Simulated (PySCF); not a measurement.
## Dipole response of Pu(54+) (plutonium, charge +54)

[Kr] 4d4, high-spin 5D determinant. All numbers are calculated (PySCF 2.14, the non-relativistic Hamiltonian (point nucleus), in an even-tempered Gaussian basis (17 s from 7.7 bohr⁻², ratio 2.5; 11 p from 10 bohr⁻², ratio 2.5; 8 d from 10 bohr⁻², ratio 2.5; 4 f from 43 bohr⁻², ratio 2.7; 3 g from 64 bohr⁻², ratio 2.7)). Coupled (time-dependent) response in atomic units; α is the mean over directions.

```tsv
method	mean α (bohr³)	α xx, yy, zz	C₆ (like pair)	S(−4)
UHF	0.01711	0.01784, 0.01784, 0.01566	0.002937	0.0001655
PBE0	0.01710	0.01784, 0.01784, 0.01561	0.002926	0.0001667
```

S(−4) is the Cauchy moment in α(ω) = α(0) + S(−4) ω² + …

Spin-orbit coupling is absent.

α(iu) at PBE0:

| u (hartree) | α(iu) (bohr³) |
| --- | --- |
| 0 | 0.01710 |
| 1.00 | 0.01693 |
| 2.00 | 0.01646 |
| 4.00 | 0.01486 |
| 6.00 | 0.01292 |
| 8.00 | 0.01107 |
| 10.0 | 0.009512 |
| 15.0 | 0.006828 |
| 20.0 | 0.005281 |
| 30.0 | 0.003675 |
| 50.0 | 0.002349 |

A single London oscillator, α(iu) = α/(1 + u²/ω²), gives C₆ = (3/4) ω α². Matching the computed C₆ needs ω = 4 × 0.002926 / (3 × 0.01710²) = 13.3 hartree.

For an ion, C₆ is the dispersion term alone; charge-induced terms of lower order in 1/R come first.

The components differ because the open shell of this determinant is not spherical; for a pure term their mean is the scalar polarisability.

A non-relativistic calculation at this Z misses sizeable relativistic shifts. Spin-orbit coupling is strong in this species (close to jj coupling), so the high-spin LS determinant is a model state, not a physical level.
